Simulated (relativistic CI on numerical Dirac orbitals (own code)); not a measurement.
# Radial parameters of Fl⁵⁵⁺

Method of calculation: Dirac-Coulomb-Breit CI, separate exchange-only KLI orbitals for each configuration, model QED (radiative potential, 1s self-energy scaled to tabulated hydrogen-like ionisation energies up to Z = 110 and extrapolated), unscaled Slater integrals (own radial code, finite nucleus).

Slater integrals F^k, G^k are unscaled and averaged over j, outside the closed core [Ar] 3d10; ζ comes from projecting the Hamiltonian with its Breit term on Σ l·s of the shell.

- 4s²4p⁶4d¹⁰4f¹³: ζ(4f) = 96708 cm⁻¹; <r>(4f) = 0.233, <r^2>(4f) = 0.06184 (bohr units).
- 4s²4p⁶4d⁹4f¹⁴: ζ(4d) = 456450 cm⁻¹; <r>(4d) = 0.2498, <r^2>(4d) = 0.07163 (bohr units).
- 4s²4p⁶4d¹⁰4f¹²5s: F^2(4f,4f) = 456820, F^4(4f,4f) = 299150, F^6(4f,4f) = 219230, ζ(4f) = 97818, G^3(4f,5s) = 68808 cm⁻¹; <r>(4f) = 0.232, <r^2>(4f) = 0.0613, <r>(5s) = 0.3977, <r^2>(5s) = 0.177 (bohr units).

Averages of the first 10 configurations, taken without configuration mixing, which lowers the lowest level and can move excited configurations by several eV; other configurations of the list can lie among them:

| Configuration | Parity | States | Average energy above the lowest level (eV) |
| --- | --- | --- | --- |
| 4s²4p⁶4d¹⁰4f¹³ | odd | 14 | 18.2 |
| 4s²4p⁶4d⁹4f¹⁴ | even | 10 | 602.4 |
| 4s²4p⁶4d¹⁰4f¹²5s | even | 182 | 486.9 |
| 4s²4p⁶4d¹⁰4f¹¹5s² | odd | 364 | 973.3 |
| 4s²4p⁵4d¹⁰4f¹⁴ | odd | 6 | 1368.5 |
| 4s²4p⁶4d¹⁰4f¹²5p | odd | 546 | 824.4 |
| 4s²4p⁶4d¹⁰4f¹¹5s5p | even | 4368 | 1306.2 |
| 4s²4p⁶4d⁹4f¹³5s | odd | 280 | 1066.7 |
| 4s²4p⁶4d⁹4f¹²5s² | even | 910 | 1548.5 |
| 4s²4p⁶4d¹⁰4f¹²5d | even | 910 | 1144.8 |

Timing: the calculation behind this took 1.9 s of wall time on one thread (processor not recorded).
